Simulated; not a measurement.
Isolated molecules relaxed with PBE0-D4/def2-TZVP; ΔE leaves out vibrations. CBS: MP2 limit from def2 TZ/QZ plus the TZ coupled-cluster correction, frozen cores. This one scheme is used for every species. DFT in def2-TZVPP. HSE06 is defined as in plane-wave codes. Scalar relativity is left out up to krypton. One conformer a species, not always the lowest.

`CC(C)(C)[O][Zn][F]` + CH₃SH → `[F][Zn][CH2]S` + tert-butanol  (formal exchange of groups at a Zn–O bond)

```json
{"level": "HSE06-D4", "ΔE (kcal/mol)": "8.1"}
{"level": "r2SCAN0", "ΔE (kcal/mol)": "9.2"}
{"level": "HSE06", "ΔE (kcal/mol)": "7.6"}
{"level": "CCSD(T)/def2-TZVPP", "ΔE (kcal/mol)": "10.5"}
```

Question: What does CCSD(T)/CBS give? (Best estimate.)

Answer: the program gave: +10.3 kcal/mol. The listed levels differ from it by -2.2, -1.1, -2.7, 0.2 kcal/mol.

Largest T1 diagnostic among the species: 0.016.

From BLYP to BHLYP (50 % exact exchange), in def2-TZVPP and without D4, ΔE moves by +1.1 kcal/mol. In def2-TZVPP, CCSD(T) changes the Hartree–Fock value by −1.7 kcal/mol (the triples alone add −0.0 kcal/mol) and MP2 changes it by −2.1 kcal/mol.

CCSD(T)/CBS has its own doubt, a few kJ/mol, so smaller differences from it don't rank the levels.

Wall times of runs on species here (6 to 16 atoms): PBE0-D4/def2-TZVPP single point (4 runs), 0.35 to 6 s each on 2 to 4 threads, plus one NVIDIA H100 GPU for one of the runs; CCSD(T)/def2-TZVPP single point (2 runs), 1.4 s to 17 min each on 4 threads. They ran on Arm Neoverse V1 or Intel Xeon 6975P-C (where recorded). Some hosts and some GPUs were shared, and the program was a development build.
